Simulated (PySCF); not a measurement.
Isomers C3H10O3Si2:

A. `[Si@H](O[SiH2]C)(C)C(=O)O`
B. SMILES [SiH3]O[SiH]1OCCCO1
C. `CO[SiH2]OCC(=O)[SiH3]`

Spectrum 1. 1H NMR (400 MHz, computed): δ 5.12 (s, 3H), 4.60 (m, 2H), 4.41 (m, 2H), 4.38 (s, 1H), 2.01 (m, 1H), 1.39 (m, 1H). 13C{1H} NMR (computed): δ 68.6 (CH2), 35.5 (CH2).

Spectrum 2. 1H NMR (400 MHz, computed): δ 6.67 (br s, 1H), 5.31 (m, 1H), 5.22 (m, 1H), 5.17 (q, 1H), 0.55 (m, 3H), 0.45 (d, 3H). 13C{1H} NMR (computed): δ 188.6 (C), 0.0 (CH3), -0.2 (CH3).

Spectrum 3. 1H NMR (400 MHz, computed): δ 4.94 (s, 2H), 4.18 (s, 2H), 4.15 (s, 3H), 3.92 (s, 3H). 13C{1H} NMR (computed): δ 253.9 (C), 76.2 (CH2), 51.2 (CH3).

Isolated molecule, non-relativistic Hamiltonian, one conformer, rapidly exchanging positions averaged. Structure optimised with GFN2-xTB; GIAO PBE0/pcSseg-1 shieldings; PySCF 2.14.0 with density-fitted response routines.

Chemical shifts δ = σref − σ; TMS for 1H, 13C, all at this level. Where no couplings were computed, multiplicities follow the n + 1 count of equivalent neighbours, and m marks all less simple cases (inequivalent or close neighbours, rings, F or P nearby). Acid and N–H amide carbonyl carbons lie up to 10 ppm further downfield in solution (hydrogen bonding). Shifts are as computed. Against solution values, carbons near 30 ppm lie about +3 ppm off and those near 130 ppm about +5 ppm. Of 1211 compounds with measured shifts, 218 miss one by over three times the rms of a fit or turn the order of signals round; such compounds aren't used in these exercises. OH and NH positions are gas-phase values without hydrogen bonding to other molecules.

Which spectrum belongs to which compound?

Results:

1–B, 2–A, 3–C.

- Spectrum 1 (B): 2 13C signals; δC 68.6 is an sp3 CH2 bonded to O; δC 35.5 is an sp3 CH2 in a ring.
- Spectrum 2 (A): 3 13C signals; δC 0.0 is a methyl carbon bonded to Si; δC -0.2 is a methyl carbon bonded to Si.
- Spectrum 3 (C): 3 13C signals; δC 76.2 is an sp3 CH2 bonded to O, α to a carbonyl; δC 51.2 is a methyl carbon bonded to O.

Timing: 3 timed runs behind this (PBE0/pcSseg-1 NMR shielding; inputs of 18 atoms) took 38 s to 1.8 min of wall time each, on one thread of various Arm Neoverse and Intel Xeon processors. The hosts were shared with other jobs.
